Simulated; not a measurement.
Reactions of C$_{2}$H$_{8}$S$_{2}$Si (`CSCS[SiH3]`).

Computed with an electronic-structure code on PBE0-D4/def2-TZVP structures; ΔE is electronic, products minus reactants. CCSD(T)/CBS adds triple-zeta CCSD(T) − MP2 to the extrapolated MP2 energy (def2 sets, frozen cores). This one scheme is used for every species. Functionals use def2-TZVPP. Open shells (•) are unrestricted, without spin–orbit coupling. For Se outer-core shells are correlated without core-valence functions, which leaves a few kJ/mol of doubt a bond. Scalar relativity is left out up to krypton. Each species was taken in one conformer, which may not be the lowest.

```
                                                              reaction  CCSD(T)/CBS(def2) (kJ/mol)
                                           `CSCS[SiH3]` → `C[SiH2]SSC`                         -72
                          `CSCS[SiH3]` + CH₃NH₂ → `CNCS[SiH3]` + CH₃SH                          19
         `CSCS[SiH3]` + `C=C(N)[SiH3]` → `C=C(N)[SiH2][SiH3]` + `CSCS`                          57
                                           `CSCS[SiH3]` → `CCSS[SiH3]`                         -29
                                           `CSCS[SiH3]` → `[SiH3]CCSS`                           ?
                          `CSCS[SiH3]` + H₂Se → `CSC[SeH]` + `[SiH3]S`                          -2
               `CSCS[SiH3]` + `N=C=C(O)F` → `OC(F)=C=N[SiH3]` + `CSCS`                           ?
             `CSCS[SiH3]` + `OC1(F)C=C1` → `COC1(F)C=C1` + `[SiH3]SCS`                           ?
                              `CSCS[SiH3]` → `[CH2]SC`• + `[SiH3][S]`•                         301
`CSCS[SiH3]` + `[OH][Zn][O][SiH3]` → `[SiH3][O][Zn][O][SiH3]` + `CSCS`                         -47
```

(1) Fill in the missing values. (Best estimate.)

Largest T1 diagnostic: 0.018, for `[CH2]SC`•.

Results:

(1) The calculation gave: `CSCS[SiH3]` → `[SiH3]CCSS`: +39.4 kJ/mol; `CSCS[SiH3]` + `N=C=C(O)F` → `OC(F)=C=N[SiH3]` + `CSCS`: +10.6 kJ/mol; `CSCS[SiH3]` + `OC1(F)C=C1` → `COC1(F)C=C1` + `[SiH3]SCS`: +47.9 kJ/mol.

Wall-clock times of runs on species here (3 to 14 atoms): PBE0-D4/def2-TZVPP single point (22 runs), 0.35 to 12 s each on 2 to 4 threads, plus one NVIDIA H100 GPU for 2 of the runs; CCSD(T)/def2-TZVPP single point (20 runs), 1.4 s to 12 min each on 2 to 4 threads, plus one NVIDIA H100 GPU for one of the runs. They ran on various AMD EPYC, Arm Neoverse and Intel Xeon processors (where recorded). Some hosts and some GPUs were shared, and the program was a development build.
